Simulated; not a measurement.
Ligand exchange: C2H9ClSi2 + NaOH → C2H10OSi2 + NaCl

Species: C2H9ClSi2 `[SiH3]CC[SiH2]Cl`, singlet; NaOH `[OH][Na]`, singlet; C2H10OSi2 `O[SiH2]CC[SiH3]`, singlet; NaCl, singlet. The partners trade Cl for OH: Si–Cl and Na–OH bonds give way to Si–OH and Na–Cl.

Shapes, held fixed at every level: PBE0-D4/def2-TZVP. Flexible molecules stand in one conformer, not always the lowest. Programs: an electronic-structure code. Electronic energies: no zero-point or thermal term.

```csv
level,kind,ΔE (kJ/mol),less CCSD(T)/def2-TZVPP
r2SCAN-D4/def2-TZVPP,meta-GGA,-145.1,-0.4
B3LYP-D4/def2-TZVPP,global hybrid,-143.9,+0.8
wB97M-V/def2-TZVPP,range-separated hybrid,-144.9,-0.2
wB97X-V/def2-TZVPP,range-separated hybrid,-144.9,-0.2
B2PLYP/def2-TZVPP,double hybrid,-144.8,-0.1
MP2/def2-TZVPP,perturbation theory,-138.4,+6.3
CCSD/def2-TZVPP,coupled cluster or CI,-148.1,-3.4
CCSD(T)/def2-TZVPP,coupled cluster or CI,-144.7,0.0
```

The highest level, CCSD(T)/def2-TZVPP, gives ΔE = -144.7 kJ/mol; the levels span -148.1 to -138.4. The column of differences is taken from that level and isn't an error. No measured value is set beside it here. Outer-core shells of Na are correlated in most correlated rows, in sets that cover them unevenly.

Time and hardware: 27 timed runs behind this (inputs of 2 to 15 atoms) took 0.55 s to 2.1 min of wall time each (median 3.2 s), on 2 threads of AMD EPYC 7R13 (where recorded), plus one NVIDIA H100 GPU for 13 of the runs. Some hosts and some GPUs were shared with other jobs. The program was a development build.
